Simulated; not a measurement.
Values are calculated unless marked as measured or tabulated.
Am+, configuration [Rn] 5f7 7s1. Level of theory: Dirac Kohn-Sham, LDA (Slater exchange, Perdew-Zunger correlation), spin-unpolarised, spherical densities, finite nucleus; open shells fill j = l - 1/2 first; Fermi nuclear charge, rms radius 5.9048 fm (a radial shooting solver on a logarithmic mesh with Libxc functionals).

Radial electron density D(r) = 4 pi r^2 rho(r):

| r (bohr) | D(r) (e/bohr) |
|---|---|
| 0.001888 | 57.92 |
| 0.0026 | 80.37 |
| 0.003552 | 105.3 |
| 0.004891 | 129.9 |
| 0.006736 | 146.7 |
| 0.009203 | 149.3 |
| 0.01267 | 139.1 |
| 0.01745 | 131.0 |
| 0.02403 | 145.8 |
| 0.03283 | 176.2 |
| 0.04522 | 182.0 |
| 0.06227 | 154.8 |
| 0.08507 | 159.9 |
| 0.1172 | 180.6 |
| 0.1613 | 133.9 |
| 0.2222 | 118.8 |
| 0.3035 | 128.3 |
| 0.418 | 71.11 |
| 0.5756 | 44.50 |
| 0.7864 | 35.73 |
| 1.083 | 19.98 |
| 1.491 | 11.40 |
| 2.054 | 4.989 |
| 2.806 | 1.544 |
| 3.864 | 0.4752 |
| 5.321 | 0.1209 |
| 7.27 | 0.01321 |
| 10.01 | 0.0003498 |

D(r) has 4 maxima, at r = 0.00829, 0.0401, 0.113, 0.276 bohr, and minima at 0.0173, 0.0708, 0.199 bohr, inside which lie 2.10, 10.86, 30.22 electrons.

Time and hardware: the run behind this needed 0.2 s on one thread (processor not recorded).
